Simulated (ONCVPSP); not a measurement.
## Plane-wave convergence, ONCV potential for Cu

* Element: copper
* Generator: ONCVPSP 4.0.1
* Type: optimised norm-conserving Vanderbilt (ONCV)
* Functional: PBEsol
* Relativity: scalar-relativistic
* Frozen core: [Ne]
* Valence charge: 19
* Reference configuration: 3s2 3p6 3d10 4s1
* Partial waves: 3s+4s: rc 1.30 bohr, ncon 4, nbas 7, qcut 10.1 1/bohr, 2 projectors; 3p: rc 0.70 bohr, ncon 4, nbas 7, qcut 10 1/bohr, 2 projectors, debl 3.9 Ha; 3d: rc 1.50 bohr, ncon 4, nbas 9, qcut 10.2 1/bohr, 2 projectors, debl 1.5 Ha
* Local potential: polynomial inside 0.65 bohr (lpopt 5, dvloc0 -1 Ha)
* Core correction: polynomial model core, fcfact 0.5

Q: For each optimised wave give the share of its norm inside rc, the residual kinetic energy above qcut (Ha) and the cutoffs (Ha) for errors of 10, 1, 0.1 and 0.01 mHa per electron.

A:

```
         wave  norm inside rc  residual KE  10 mHa  1 mHa  0.1 mHa  0.01 mHa
           3s           0.969      3.7e-07    12.4   29.3     37.6      43.6
           4s           0.042      7.3e-07     8.7   23.7     36.1      43.8
           3p           0.487      4.4e-03    34.2  202.1    288.6     334.3
p projector 2           0.025      3.0e-04    24.9   35.0    125.2     384.5
           3d           0.817      2.2e-05    36.9   43.0     48.2     128.7
d projector 2           0.160      4.0e-05    37.4   44.4     49.9      84.0
```

The occupied waves need 202 Ha and 289 Ha for 1 and 0.1 mHa. 1 of 4 tests not solved or not reliable.

Timing: the ONCVPSP run behind this took 4.8 s of wall time on one thread (processor not recorded).
